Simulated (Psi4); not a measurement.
H$_{2}$N, charge -1, singlet, geometry from GFN2-xTB (a state made from the parent by changing its charge) (a gas-phase anion, which may not be bound at this level).

Input for Psi4:
```
memory 2 GB

molecule {
-1 1
  N     0.00830871    0.14420838    0.03600876
  H    -0.83900747   -0.45692595   -0.13059056
  H     0.78084648   -0.55253269   -0.12147079
}

set basis sto-3g

energy('cam-b3lyp')
print_variables()
```

**Question.** What does this run give for the number of basis functions, total energy, nuclear repulsion energy?

**Answer.** 
```json
{
  "number_of_basis_functions": "7",
  "total_energy": "-54.880875 Ha",
  "nuclear_repulsion_energy": "7.3673 Eh"
}
```

A gas-phase anion may not be bound at this level; its values then depend on the basis.
